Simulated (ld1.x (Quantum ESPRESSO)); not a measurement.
Scattering properties, TM potential for lanthanum

```
Element                 : La
Generator               : ld1.x (Quantum ESPRESSO) 7.5
Type                    : norm-conserving Troullier–Martins (Kleinman–Bylander form)
Functional              : LDA (PZ)
Relativity              : scalar-relativistic
Frozen core             : [Xe]
Valence charge          : 3
Reference configuration : 4f0 5d1 6s1.75 6p0 (charge +0.25)
Partial waves           : 6s (bound): rc 3.95 bohr; 6p (bound, empty): rc 4.20 bohr; 4f (bound, empty): rc 1.95 bohr; 5d (bound): rc 2.60 bohr
Local potential         : the d channel
Core correction         : none
```

The phase is arctan(r·u′/u) with u = r·R(r), unwrapped; energies in Ry, scanned from -2 to 5 Ry. A pole is an energy at which the radial function vanishes at the test radius. The pseudo phase is shifted by a multiple of π to meet the all-electron one at the reference energy, and phase errors are pseudo minus all-electron; the curves can meet again beyond the range given. Levels narrower than the energy grid can be missing from the lists of poles.

Q: For each channel, where are the poles, and over which energies does the pseudopotential scatter like the atom?

A:

```json
{"channel": "s", "radius (bohr)": "4.54", "reference energy (Ry)": "-0.36", "poles, all-electron": "0.19, 3.16", "poles, pseudo": "-1.56, 0.18, 2.31", "unbroken range about the reference energy with phases within 0.05 rad": "-1.5 to 0.9", "phase error 1 Ry above the reference energy (rad)": "-0.018"}
{"channel": "p", "radius (bohr)": "4.54", "reference energy (Ry)": "-0.18", "poles, all-electron": "-1.74, 0.75, 3.90", "poles, pseudo": "-0.23, 0.81, 3.42", "unbroken range about the reference energy with phases within 0.05 rad": "-0.2 to 1.8", "phase error 1 Ry above the reference energy (rad)": "+0.014"}
{"channel": "d", "radius (bohr)": "4.54", "reference energy (Ry)": "-0.33", "poles, all-electron": "-0.19, 1.86", "poles, pseudo": "-0.19, 1.84", "unbroken range about the reference energy with phases within 0.05 rad": "below 2.9", "phase error 1 Ry above the reference energy (rad)": "-0.028"}
{"channel": "f", "radius (bohr)": "4.54", "reference energy (Ry)": "-0.44", "poles, all-electron": "-0.42, 1.25, 3.62", "poles, pseudo": "-0.42, 1.33, 4.10", "unbroken range about the reference energy with phases within 0.05 rad": "below 0.4", "phase error 1 Ry above the reference energy (rad)": "+0.093"}
```

Note: ghost states, extra bound levels that the all-electron valence spectrum of the same l lacks: s at -21.2 eV, p at -3.2 eV. A true bound ghost makes a file unfit for plane-wave use.

Phases in the f channel:

```tsv
E (Ry)	all-electron	pseudo
-2.00	1.420	1.420
-1.76	1.411	1.411
-1.52	1.400	1.400
-1.28	1.386	1.387
-1.04	1.369	1.369
-0.80	1.344	1.344
-0.56	1.298	1.299
-0.32	-1.845	-1.844
-0.08	-1.940	-1.938
0.16	-2.122	-2.114
0.40	-2.766	-2.707
0.64	-4.106	-4.037
0.88	-4.515	-4.484
1.12	-4.661	-4.636
1.36	-4.749	-4.722
1.60	-4.828	-4.789
1.84	-4.938	-4.862
2.08	-5.203	-4.977
2.32	-6.556	-5.278
2.56	-7.488	-6.622
2.80	-7.678	-7.463
3.04	-7.758	-7.655
3.28	-7.806	-7.737
3.52	-7.841	-7.785
3.76	-7.871	-7.818
4.00	-7.901	-7.844
4.24	-7.934	-7.868
4.48	-7.979	-7.890
4.72	-8.056	-7.914
4.96	-8.241	-7.943
```

Time and hardware: the calculation behind this took 2.8 s of wall time on one thread (processor not recorded).
